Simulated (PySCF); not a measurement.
2H-pyran-5-one (C5H6O2), SMILES O=C1C=CCOC1. Atoms are numbered in the order given.

```xyz
13

O      2.1341    -0.9071    -0.2221
C      1.0361    -0.3992    -0.1180
C      0.8143     1.0626    -0.1171
C     -0.4361     1.5543    -0.0780
C     -1.6289     0.6571     0.0833
O     -1.3004    -0.6078     0.5980
C     -0.2374    -1.2432    -0.0748
H      1.6987     1.6977    -0.2118
H     -0.6227     2.6296    -0.1736
H     -2.1511     0.5721    -0.8986
H     -2.3517     1.1083     0.7822
H     -0.0224    -2.1860     0.4467
H     -0.5085    -1.4921    -1.1253
```

Geometry optimised at B3LYP-D3(BJ)/def2-SVP. The values are those of a single conformer.

These are PBE/def2-TZVP (PySCF) values and carry that method's errors.

ESP charges are fitted to the potential on shells at 1.4 to 2.0 van der Waals radii. Atomic charges (e):

```
atom  ESP fit  Löwdin  meta-Löwdin  Mulliken    IAO
----  -------  ------  -----------  --------  -----
O1      -0.52    0.15   (withheld)     -0.24  -0.40
C2       0.67   -0.35   (withheld)      0.14   0.34
C3      -0.37   -0.13        -0.18     -0.17  -0.21
C4      -0.03   -0.12        -0.09     -0.10  -0.12
C5      -0.09   -0.32   (withheld)     -0.01  -0.07
O6      -0.23    0.20        -0.36     -0.24  -0.37
C7      -0.20   -0.29        -0.06     -0.05  -0.12
H8       0.17    0.15         0.14      0.12   0.17
H9       0.12    0.15   (withheld)      0.12   0.16
H10      0.10    0.14   (withheld)      0.09   0.14
H11      0.13    0.15   (withheld)      0.13   0.17
H12      0.14    0.15         0.15      0.13   0.18
H13      0.11    0.14         0.11      0.09   0.14
```

Problem. Some entries are withheld; supply them. (Estimate from the structure and the level; the computed values follow.)

Solution. 
- O1, meta-Löwdin: -0.39
- C2, meta-Löwdin: 0.33
- C5, meta-Löwdin: -0.02
- H9, meta-Löwdin: 0.13
- H10, meta-Löwdin: 0.11
- H11, meta-Löwdin: 0.14

Computed Mayer and Wiberg (Löwdin basis) orders of the bonds:
```
bond    Mayer  Wiberg
------  -----  ------
O1–C2    2.10    2.62
C2–C3    1.07    1.23
C3–C4    1.76    1.94
C4–C5    1.01    1.24
C5–O6    1.07    1.50
C2–C7    0.95    1.15
O6–C7    1.02    1.49
C3–H8    0.95    0.82
C4–H9    0.92    0.83
C5–H10   0.92    0.84
C5–H11   0.94    0.85
C7–H12   0.94    0.86
C7–H13   0.92    0.85
```
